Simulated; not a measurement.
Reactions of `O[SiH2]OC=S`.

Gas-phase electronic energies from the program, PBE0-D4/def2-TZVP geometries. CCSD(T)/CBS is the MP2 limit (def2-TZVPP, def2-QZVPP) plus CCSD(T) − MP2 in def2-TZVPP, frozen cores. This one scheme is used for every species, atoms too. Functionals use def2-TZVPP. No spin–orbit coupling; open shells (•) take unrestricted orbitals. Spin–orbit coupling would lower the free atoms: a little for C, O, S, Si. One conformer a species, not always the lowest.

| reaction | MP2/CBS(def2) (kcal/mol) | ωB97X-V (kcal/mol) | PBE-D4 (kcal/mol) | CCSD(T)/CBS(def2) (kcal/mol) |
| --- | --- | --- | --- | --- |
| `O[SiH2]OC=S` + `N[SiH3]` → `O[SiH2]N[SiH3]` + `OC=S` | 6.2 | 6.1 | 4.7 | 6.1 |
| `O[SiH2]OC=S` + `CN[SiH2]F` → `CN([SiH2]O)[SiH2]F` + `OC=S` | 7.0 | 7.4 | 5.8 | 7.2 |
| `O[SiH2]OC=S` + CH₃NH₂ → `CN[SiH2]O` + `OC=S` | 8.6 | 8.3 | 6.5 | 8.7 |
| `O[SiH2]OC=S` → `O[Si]1(S)CO1` | -5.6 | -5.7 | -5.2 | -4.3 |
| `O[SiH2]OC=S` → `O=C[SiH](O)S` | 7.0 | 3.9 | 3.6 | 5.6 |
| `O[SiH2]OC=S` → `O=C(S)O[SiH3]` | 20.0 | 13.5 | 13.0 | 18.6 |
| `O[SiH2]OC=S` → C• + 4 H• + 2 O• + S• + Si• | 836.3 | 813.2 | 828.8 | 813.3 |
| `O[SiH2]OC=S` + `CO[SiH](O)C=O` → `CO[SiH](O)[SiH2]O` + `O=COC=S` | 26.2 | 22.2 | 17.7 | 24.9 |
| `O[SiH2]OC=S` + `C[SiH](O)Cl` → `C[SiH](Cl)OC=S` + `O[SiH2]O` | -0.4 | 0.0 | 0.0 | -0.2 |
| `O[SiH2]OC=S` + `O[SiH](Cl)Cl` → `O[SiH2]O[SiH](Cl)Cl` + `OC=S` | -6.2 | -6.4 | -6.1 | -6.4 |

Largest T1 diagnostic: 0.018, for `O=COC=S`.

Wall times of runs on species here (5 to 14 atoms): PBE-D4/def2-TZVPP single point (19 runs), 0.65 to 10 s each on 2 to 4 threads, plus one NVIDIA H100 GPU for 3 of the runs; PBE0-D4/def2-TZVP vibrational analysis (11 runs), 15 s to 3.2 min each on 2 to 4 threads, plus one NVIDIA H100 GPU for one of the runs. They ran on various AMD EPYC, Arm Neoverse and Intel Xeon processors (where recorded). Some hosts and some GPUs were shared, and the program was a development build.
